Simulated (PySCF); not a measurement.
Species: Hf(C5H4OH)Cl3, C₅H₅Cl₃HfO (singlet state).
Bonds: Hf1–C2, Hf1–C4, Hf1–C5, Hf1–C6, Hf1–C7, Hf1–Cl13, Hf1–Cl14, Hf1–Cl15, C2–O3, C2–C4, C2–C7, C4–C5, C5–C6, C6–C7. Hydrogens: H8 on O3; H9 on C4; H10 on C5; H11 on C6; H12 on C7.

Computed by this run: PBE0-D3(BJ)/def2-SVP geometry optimisation, gas phase, def2 core potentials past Kr in PySCF 2.14.0; density fitting, grid level 1; the optimiser is geomeTRIC in internal coordinates, started from a GFN2-xTB structure with every atom displaced at random (about 0.03 Å).

Step 0: E = -46156.8694 eV
```
atom  x, y, z in Å  |  force x, y, z in eV/Å
Hf1    -0.0022    0.1762   -1.3352   -2.327   1.893  -1.342
C2      0.7531   -0.5939    0.7593    2.332   1.136   1.578
O3      1.8175   -1.3815    0.7493    1.802   2.153   0.335
C4      0.9287    0.8419    0.7817   -6.831  -2.650  -0.581
C5     -0.5230    1.3001    0.7326    2.321   0.873   1.685
C6     -1.3928    0.2205    0.7028    0.859  -1.357   0.719
C7     -0.5589   -0.9822    0.6912   -2.451   0.862   0.559
H8      1.6740   -2.2863    0.6693   -0.892  -2.516  -0.280
H9      1.7181    1.4285    1.0347    2.762   1.686   0.355
H10    -0.8202    2.3390    0.9598    0.109  -0.332  -0.620
H11    -2.4842    0.2263    0.8262    0.351   0.114  -0.436
H12    -0.9391   -1.9876    0.7833   -0.009  -0.430  -0.322
Cl13    1.3900    1.5337   -2.4594    1.656   1.346  -0.800
Cl14   -1.9537    0.8600   -2.5110   -0.224  -0.063   0.254
Cl15    0.3598   -1.7710   -2.3406    0.544  -2.715  -1.104
```

**Question.** Estimate the geometry and energy of step 1. (The exact step hangs on the optimiser's Hessian estimate; all steps are aligned on step 0, rigid shifts and turns removed.)

**Answer.** E = -46157.9822 eV, largest force 1.678 eV/Å
```
atom  x, y, z in Å  |  force x, y, z in eV/Å
Hf1    -0.0277    0.1926   -1.4047   -0.469   0.367  -1.569
C2      0.7804   -0.5895    0.8124    0.482  -0.290   0.181
O3      1.8553   -1.3897    0.8182    0.352   0.363   0.111
C4      0.8417    0.8264    0.7839   -0.281   0.473   0.588
C5     -0.5108    1.3225    0.7859    0.793  -0.591   0.377
C6     -1.3517    0.2099    0.7312   -0.370  -0.589   0.325
C7     -0.5626   -0.9894    0.7127   -0.537   0.532   0.198
H8      1.6056   -2.3144    0.7356   -0.149  -0.089  -0.059
H9      1.6964    1.4588    1.0144    0.277  -0.172  -0.386
H10    -0.7969    2.3575    0.9708   -0.044   0.012  -0.397
H11    -2.4341    0.2195    0.8231   -0.134   0.062  -0.308
H12    -0.9420   -2.0093    0.7683    0.011  -0.006  -0.222
Cl13    1.4733    1.6631   -2.5291   -0.074  -0.221   0.415
Cl14   -2.0319    0.8712   -2.4985    0.158  -0.116   0.340
Cl15    0.3723   -1.9053   -2.4802   -0.016   0.266   0.407
```

The energy changes by -1.1127 eV. The first-order estimate −F·Δx gives -2.2992 eV and the mean of the old and new forces, exact on a quadratic surface, -1.1675 eV. The step makes an angle of 55° with the force vector and moves no atom by more than 0.194 Å.

The cost below is that of the whole optimisation. The run took 7.6 min wall on one thread, Arm Neoverse V1 (aarch64), shared host, and the process peaked at 0.94 GiB of memory.
